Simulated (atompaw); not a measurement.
# How hard is this zirconium (Zr) PAW (atompaw) potential?

| Item | Value |
| --- | --- |
| Element | zirconium |
| Generator | atompaw 4.2.0.5 |
| Type | PAW |
| Functional | PBE |
| Relativity | scalar-relativistic |
| Frozen core | [Ar] 3d10 |
| Valence charge | 12 |
| Reference configuration | 4s2 4p6 4d2 5s1.5 5p0 (charge +0.5) |
| Partial waves | 4s (bound): rc 1.65 bohr; 5s (bound): rc 1.95 bohr; 4p (bound): rc 2.20 bohr; 5p (bound, empty): rc 2.95 bohr; 4d (bound): rc 2.40 bohr; 4d channel at 0.55 Ry: rc 2.95 bohr |
| Local potential | bessel scheme, radius 2.65 bohr |
| Core correction | smooth core density matched at 1.70 bohr |
| Augmentation charge | sinc compensation charge, radius 2.75 bohr; PAW radius 2.95 bohr; waves and projectors: custom polynom vanderbiltortho |

The pseudo-atom Hamiltonian at the reference potential is diagonalised in spherical Bessel functions j_l(qr) that vanish at 20 bohr, with q² up to the cutoff. All-electron valence levels (Ry): 4s -4.2399, 5s -0.5227, 4p -2.6202, 5p -0.2773, 4d -0.4896.

Question: How do the lowest levels (Ry) of each channel move with the cutoff, and are there ghosts?

Answer:

| cutoff (Ry) | s #1 | s #2 | p #1 | p #2 | p #3 | d #1 | f #1 | Σ f·Δε (mRy) |
| --- | --- | --- | --- | --- | --- | --- | --- | --- |
| 8 | -4.1826 | -0.5123 | -2.4084 | -0.2771 | -0.0449 | -0.3272 | 0.0212 | 1726.0 |
| 10 | -4.2246 | -0.5200 | -2.5620 | -0.2772 | -0.0450 | -0.4494 | 0.0212 | 464.7 |
| 12 | -4.2369 | -0.5222 | -2.6073 | -0.2772 | -0.0450 | -0.4813 | 0.0212 | 101.0 |
| 15 | -4.2391 | -0.5225 | -2.6187 | -0.2773 | -0.0450 | -0.4881 | 0.0212 | 14.3 |
| 18 | -4.2392 | -0.5225 | -2.6189 | -0.2773 | -0.0450 | -0.4889 | 0.0212 | 11.2 |
| 21 | -4.2394 | -0.5226 | -2.6191 | -0.2773 | -0.0450 | -0.4890 | 0.0212 | 8.8 |
| 25 | -4.2397 | -0.5227 | -2.6199 | -0.2773 | -0.0450 | -0.4893 | 0.0212 | 3.2 |
| 30 | -4.2399 | -0.5227 | -2.6201 | -0.2773 | -0.0450 | -0.4895 | 0.0212 | 0.6 |
| 35 | -4.2399 | -0.5227 | -2.6202 | -0.2773 | -0.0450 | -0.4896 | 0.0212 | 0.5 |
| 40 | -4.2399 | -0.5227 | -2.6202 | -0.2773 | -0.0450 | -0.4896 | 0.0212 | 0.3 |
| 400 | -4.2400 | -0.5227 | -2.6202 | -0.2773 | -0.0450 | -0.4896 | 0.0212 | 0.0 |

Result: no extra level below or beside the all-electron valence levels (s, p, d, f tested); 10 mRy is reached at 21 Ry and 1 mRy at 30 Ry.

Cost: the atompaw run behind this took 5 s (wall time) on one thread (processor not recorded).
